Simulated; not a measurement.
All-electron atom: Ru4+ in [Ar] 3d10 4s2 4p5 4d4 4f1 (not the ground configuration).

Method: Dirac Kohn-Sham, PBEsol, spin-unpolarised, spherical densities, finite nucleus; open shells fill j = l - 1/2 first; Fermi nuclear charge, rms radius 4.4809 fm; computed with a radial shooting solver on a logarithmic mesh with Libxc functionals.

Energy parts (eV):
part                       energy
total                 -123065.935
kinetic                128064.500
electron-nucleus      -295408.650
Hartree                 47792.672
exchange-correlation    -3514.457

Orbitals (lengths in bohr, moments of r in powers of bohr; <r^-3> diverges for s and p1/2; r(max) is where P^2 peaks):
| orbital | occ. | eigenvalue (eV) | <r^-3> | <r> | <r^4> | r(max) |
|---|---|---|---|---|---|---|
| 1s1/2 | 2 | -21975.93 | - | 0.03345 | 5.918e-06 | 0.02172 |
| 2s1/2 | 2 | -3213.244 | - | 0.1454 | 0.001076 | 0.1231 |
| 2p1/2 | 2 | -2974.558 | - | 0.1236 | 0.0007084 | 0.09549 |
| 2p3/2 | 4 | -2843.733 | 2800 | 0.1284 | 0.0008020 | 0.09948 |
| 3s1/2 | 2 | -616.4819 | - | 0.4024 | 0.05309 | 0.3618 |
| 3p1/2 | 2 | -523.8717 | - | 0.3955 | 0.05382 | 0.3485 |
| 3p3/2 | 4 | -501.6246 | 483.1 | 0.4061 | 0.05955 | 0.3581 |
| 3d3/2 | 4 | -337.5836 | 72.26 | 0.3815 | 0.05788 | 0.2990 |
| 3d5/2 | 6 | -333.2407 | 68.56 | 0.3849 | 0.05978 | 0.3018 |
| 4s1/2 | 2 | -134.0537 | - | 0.9941 | 1.840 | 0.9054 |
| 4p1/2 | 2 | -105.5646 | - | 1.062 | 2.512 | 0.9505 |
| 4p3/2 | 3 | -101.8413 | 81.18 | 1.088 | 2.759 | 0.9735 |
| 4d3/2 | 4 | -57.7707 | 8.493 | 1.316 | 6.731 | 1.116 |
| 4d5/2 | 0 | -57.2697 | 8.042 | 1.326 | 6.921 | 1.125 |
| 4f5/2 | 1 | -20.9069 | 0.2707 | 2.576 | 110.5 | 2.119 |
| 4f7/2 | 0 | -20.8971 | 0.2690 | 2.578 | 110.8 | 2.122 |

The highest occupied level is 4f5/2 at -20.907 eV. The configuration is held as typed, so some empty levels lie below it. The density falls to 0.001 e/bohr^3 at r = 3.73 bohr. The electron density at the nucleus is 1.099e+05 e/bohr^3. Summed over all electrons, <r^2> = 28.21 bohr^2, which gives a Langevin (diamagnetic) susceptibility term of -22.3 x 10^-6 cm^3/mol.

Time and hardware: the calculation behind this needed 0.13 s of wall time on one thread (processor not recorded).
